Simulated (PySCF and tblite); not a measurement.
Results of a calculation; reference values are marked as such.
# Conformer ensemble of C6H5FO, numbered as in [OH:1][c:2]1[cH:3][cH:4][cH:5][cH:6][c:7]1[F:8]

The ensemble was built from 90 distance-geometry starts (ETKDG and KDG, MMFF94s, GFN2-xTB) and rests on PBE0-D3(BJ)/def2-SVP geometries. Weights use PBE0-D3(BJ)/def2-TZVP energies plus GFN2-xTB zero-point and thermal terms (modes under about 100 cm⁻¹ blended into free rotors). Symmetry numbers and mirror images are counted. Conformers within 4 kcal/mol (GFN2-xTB free energy) were kept, 5 at most. GIAO shieldings: PBE0/pcSseg-1. Shifts are against TMS (¹H), TMS (¹³C), CFCl3 (¹⁹F) at the same level. Codes: tblite and PySCF.

Torsions listed: H1–O1–C2–C3.

| conformer | shape | symmetry | E(GFN2) kcal/mol | E(DFT) kcal/mol | G(298.15 K) kcal/mol | weight % | dipole D |
| --- | --- | --- | --- | --- | --- | --- | --- |
| 1 | 180° | Cs | 0.00 | 0.00 | 0.00 | 98.6 | 0.65 |
| 2 | 0° | Cs | 2.46 | 2.60 | 2.52 | 1.4 | 2.52 |

Weights (%) against temperature:

```json
{"T (K)": "200", "1": "99.8", "2": "0.2", "S(mix) cal/mol/K": "0.03"}
{"T (K)": "250", "1": "99.4", "2": "0.6", "S(mix) cal/mol/K": "0.07"}
{"T (K)": "298.15", "1": "98.6", "2": "1.4", "S(mix) cal/mol/K": "0.15"}
{"T (K)": "350", "1": "97.3", "2": "2.7", "S(mix) cal/mol/K": "0.24"}
{"T (K)": "400", "1": "95.9", "2": "4.1", "S(mix) cal/mol/K": "0.34"}
```

Averaged shifts at 298.15 K. ¹H: 7.17 (H4, 1H), 7.16 (H6, 1H), 7.12 (H3, 1H), 6.88 (H5, 1H) ppm. ¹³C: 156.8 (C7), 150.6 (C2), 130.5 (C4), 123.9 (C5), 121.0 (C3), 120.0 (C6) ppm. ¹⁹F: -158.2 (F8) ppm.

Coordinates of conformer 1 (Å):

```xyz
13

O     2.235    1.067   -0.194
C     1.003    0.533   -0.111
C    -0.110    1.229   -0.583
C    -1.381    0.663   -0.488
C    -1.559   -0.599    0.077
C    -0.453   -1.306    0.552
C     0.801   -0.733    0.451
F     1.896   -1.377    0.896
H     2.862    0.433    0.176
H     0.045    2.216   -1.023
H    -2.243    1.220   -0.861
H    -2.556   -1.038    0.150
H    -0.547   -2.297    1.001
```

Coordinates of conformer 2 (Å):

```xyz
13

O     2.395    0.665   -0.029
C     1.103    0.287   -0.025
C     0.640   -0.913    0.518
C    -0.717   -1.236    0.486
C    -1.632   -0.360   -0.091
C    -1.182    0.844   -0.637
C     0.166    1.158   -0.601
F     0.600    2.305   -1.119
H     2.925   -0.022    0.389
H     1.360   -1.601    0.972
H    -1.054   -2.180    0.918
H    -2.695   -0.607   -0.119
H    -1.867    1.558   -1.099
```

H on N, O and S are left out: they exchange, and hydrogen bonds move them by several ppm. Unscaled ¹⁹F shifts at such levels can be off by tens of ppm; differences between conformers or isomers are more reliable. Shifts are unscaled: against experiment ¹³C can be off by 15 ppm or more and ¹H by 0.8 ppm.

Search and properties took 60 s on 1 thread of Arm Neoverse V2, shared host (rough), launched as `OMP_NUM_THREADS=1 python ens_run.py task.json out`.
